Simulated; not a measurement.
Here is a job for the program.
Input:
```yaml
crystal:
  periodic: [false, false, false]
  atoms:
    - {symbol: F, position_ang: [-0.02102198, 1.09099780, -0.29497178]}
    - {symbol: O, position_ang: [0.15918872, 0.00284033, 0.49466221]}
    - {symbol: F, position_ang: [-0.05000597, -1.09574117, -0.27308818]}
    - {symbol: H, position_ang: [-0.63425824, 0.01996772, 1.15524200]}
basis:
  gaussian:
    orbitals: def2-SVPD
hamiltonian:
  xc: cam_b3lyp
total_charge: 1
```

Problem. What does this run give for the number of basis functions, total energy?

Solution. 
The number of basis functions comes out as 77 and the total energy is -274.5629 Eh.
